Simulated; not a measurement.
All-electron atom: Cf XLVIII in [Kr] 4d10 4f5. Calculated with a radial shooting solver on a logarithmic mesh with Libxc functionals: Dirac Kohn-Sham, PBE, spin-unpolarised, spherical densities, point nucleus; open shells are shared between the two j in proportion to 2j + 1.

Spin-orbit splittings of the eigenvalues, e(l+1/2) - e(l-1/2), with zeta = 2 splitting/(2l+1) and mean radii in bohr:

[
 {"shell": "2p", "occ.": "6", "splitting (eV)": "5276", "zeta (eV)": "3517", "<r> j=l-1/2": "0.04098", "<r> j=l+1/2": "0.05207"},
 {"shell": "3p", "occ.": "6", "splitting (eV)": "1250", "zeta (eV)": "833.3", "<r> j=l-1/2": "0.1243", "<r> j=l+1/2": "0.1437"},
 {"shell": "3d", "occ.": "10", "splitting (eV)": "244.1", "zeta (eV)": "97.64", "<r> j=l-1/2": "0.1234", "<r> j=l+1/2": "0.1290"},
 {"shell": "4p", "occ.": "6", "splitting (eV)": "377.6", "zeta (eV)": "251.7", "<r> j=l-1/2": "0.2728", "<r> j=l+1/2": "0.3047"},
 {"shell": "4d", "occ.": "10", "splitting (eV)": "71.98", "zeta (eV)": "28.79", "<r> j=l-1/2": "0.2939", "<r> j=l+1/2": "0.3025"},
 {"shell": "4f", "occ.": "5", "splitting (eV)": "21.84", "zeta (eV)": "6.240", "<r> j=l-1/2": "0.2760", "<r> j=l+1/2": "0.2798"}
]

Run time: the run behind this took 0.11 s of wall time on one thread (processor not recorded).
